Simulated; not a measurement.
A set of 12 reactions (hydrogenolysis), with CCSD(T)/CBS values in kJ/mol:

| reaction | ΔE |
| --- | --- |
| `OB[CH2][AlH2]` + H₂ → `B[CH2][AlH2]` + H₂O | 109.7 |
| `O[SiH](I)CF` + H₂ → `C[SiH](O)I` + H–F | -144.1 |
| `C[N](C)[Mg][NH2]` + H₂ → `[NH2][MgH]` + `CNC` | 28.3 |
| `[BH2][Ga]([BH2])[F]` + H₂ → `[BH2][GaH][F]` + BH₃ | -26.6 |
| `OB([SiH3])C(F)Cl` + H₂ → `OB([SiH3])CF` + HCl | -77.3 |
| `[F][Ge]([F])([F])[SeH]` + H₂ → `[F][GeH]([F])[F]` + H₂Se | 34.6 |
| `CC[SiH]([AlH2])S` + H₂ → `CC[SiH2][AlH2]` + H₂S | 55.7 |
| `C[SiH2]/N=C/F` + H₂ → `F/C=N/[SiH3]` + CH₄ | -18.6 |
| `C#[C][AlH][OH]` + H₂ → `C#[C][AlH2]` + H₂O | 124.0 |
| `[F][Ga]([Cl])[Br]` + H₂ → `[Cl][GaH][Br]` + H–F | 46.4 |
| `N[Si]O` + H₂ → `O[SiH]` + NH₃ | 100.4 |
| `OC1=NC[SiH]1[AlH2]` + H₂ → `OC1=NC[SiH2]1` + `[AlH3]` | -9.5 |

Calculated with an electronic-structure code (gas phase, PBE0-D4/def2-TZVP geometries, no zero-point term in ΔE). CBS: MP2 limit from def2 TZ/QZ plus the TZ coupled-cluster correction, frozen cores. Small cases extrapolate CCSD(T) itself. Double bonds are as drawn, so ΔE can hold a change between cis and trans. DFT in def2-TZVPP. B3LYP here is the variant with VWN-RPA as its local correlation; programs differ in this. Elements past krypton have def2 core potentials. For Br, Ga, Ge, I, Mg, Se outer-core shells are correlated without core-valence functions, which leaves a few kJ/mol of doubt a bond. Scalar relativity is left out up to krypton. One conformer a species, not always the lowest. Close contacts that the SMILES don't draw, and that count in the energies: S···Al 2.51 Å in `CC[SiH]([AlH2])S`.

(1) Give the mean, mean absolute and largest difference (level minus CCSD(T)/CBS, kJ/mol) for: PBE-D4, B3LYP-D4, ωB97M-V, B2PLYP, r2SCAN, PBE0, SCS-MP2/def2-TZVPP, CCSD/def2-TZVPP, CCSD(T)/def2-TZVPP, HF/def2-QZVPP, MP2/def2-QZVPP, SCS-MP2/def2-QZVPP, HF/CBS(def2), MP2/CBS(def2). (Best estimate.)

The largest T1 diagnostic in the set is 0.016, for `O[SiH]` (customary mark 0.02).

CCSD(T)/CBS is a level of theory with its own doubt, and the functionals carry their triple-zeta basis error, so these figures describe this set and don't rank the functionals.

## Answers

(1) Computed: 
| level | mean | mean absolute | largest |
| --- | --- | --- | --- |
| PBE-D4 | 6.0 | 7.8 | 16.2 |
| B3LYP-D4 | 1.3 | 4.7 | 15.2 |
| ωB97M-V | -0.3 | 4.6 | -12.6 |
| B2PLYP | -1.9 | 5.9 | 8.2 |
| r2SCAN | 5.6 | 6.5 | 12.7 |
| PBE0 | -3.3 | 4.9 | -17.4 |
| SCS-MP2/def2-TZVPP | -1.2 | 4.5 | 10.4 |
| CCSD/def2-TZVPP | -6.1 | 6.6 | -14.3 |
| CCSD(T)/def2-TZVPP | -1.4 | 3.3 | -5.6 |
| HF/def2-QZVPP | -20.3 | 21.5 | -45.5 |
| MP2/def2-QZVPP | 4.0 | 5.9 | 10.4 |
| SCS-MP2/def2-QZVPP | -0.6 | 3.4 | -8.8 |
| HF/CBS(def2) | -20.3 | 21.6 | -45.6 |
| MP2/CBS(def2) | 4.6 | 6.2 | 12.8 |

Wall times of runs on species here (2 to 14 atoms): PBE-D4/def2-TZVPP single point (35 runs), 0.1 to 4.7 s each on 2 to 4 threads; B3LYP-D4/def2-TZVPP single point (35 runs), 0.1 to 11 s each on 2 to 4 threads; CCSD(T)/def2-QZVPP single point (13 runs), 0.15 to 55 s each on 2 to 4 threads, plus one NVIDIA H100 GPU for one of the runs; wB97M-V/def2-TZVPP single point (35 runs), 0.15 to 23 s each on 2 to 4 threads; MP2/def2-QZVPP single point (22 runs), 6.5 to 49 s each on 2 to 4 threads; PBE0-D4/def2-TZVP vibrational analysis (27 runs), 0.15 s to 2.8 min each on 2 to 4 threads. They ran on various AMD EPYC, Arm Neoverse and Intel Xeon processors (where recorded). Some hosts and some GPUs were shared, and the program was a development build.
